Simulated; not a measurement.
Reactions of C4H12FN2Y (`C[N](C)[Y]([F])[N](C)C`).

Computed with an electronic-structure code on PBE0-D4/def2-TZVP structures; ΔE is electronic, products minus reactants. CBS: MP2 limit from def2 TZ/QZ plus the TZ coupled-cluster correction, frozen cores. This one scheme is used for every species. DFT in def2-TZVPP. def2 core potentials past Kr. For Se, Sn, Y outer-core shells are correlated without core-valence functions, which leaves a few kJ/mol of doubt a bond. Scalar relativity is left out up to krypton. One conformer a species, not always the lowest.

```csv
reaction,PBE-D4 (kJ/mol),ωB97M-V (kJ/mol),ωB97X-V (kJ/mol),CCSD(T)/CBS(def2) (kJ/mol)
`C[N](C)[Y]([F])[N](C)C` + HCl → `C[N](C)[Y]([Cl])[N](C)C` + H–F,-4,-9,-6,-16
`C[N](C)[Y]([F])[N](C)C` + `[OH][SnH3]` → `C[N](C)[Y]([OH])[N](C)C` + `[F][SnH3]`,24,19,20,21
`C[N](C)[Y]([F])[N](C)C` + NH₃ → `C[N](C)[Y]([NH2])[F]` + `CNC`,1,-6,-6,-1
`C[N](C)[Y]([F])[N](C)C` + `CNC` → `C[N](C)[Y]([N](C)C)[N](C)C` + H–F,141,149,154,136
`C[N](C)[Y]([F])[N](C)C` + `C[Se]BCl` → `C[N](C)[Y]([Cl])[N](C)C` + `C[Se]BF`,-41,-55,-52,-53
`C[N](C)[Y]([F])[N](C)C` + H₂O → `C[N](C)[Y]([OH])[N](C)C` + H–F,66,62,65,59
`C[N](C)[Y]([F])[N](C)C` + `C[Si]N` → `C[N](C)[Y]([NH2])[F]` + `C[Si]N(C)C`,-10,-11,-10,-11
`C[N](C)[Y]([F])[N](C)C` + `N[SiH2]S` → `C[N](C)[Y]([NH2])[F]` + `CN(C)[SiH2]S`,-10,-14,-13,-12
```

Largest T1 diagnostic: 0.014, for `[F][SnH3]`.

Wall times of runs on species here (2 to 28 atoms): PBE-D4/def2-TZVPP single point (18 runs), 0.2 to 6.5 s each on 2 to 4 threads, plus one NVIDIA H100 GPU for 5 of the runs; PBE0-D4/def2-TZVP vibrational analysis (12 runs), 0.8 s to 3.1 min each on 2 to 4 threads. They ran on various AMD EPYC and Arm Neoverse processors (where recorded). Some hosts and some GPUs were shared with other jobs. The program was a development build.
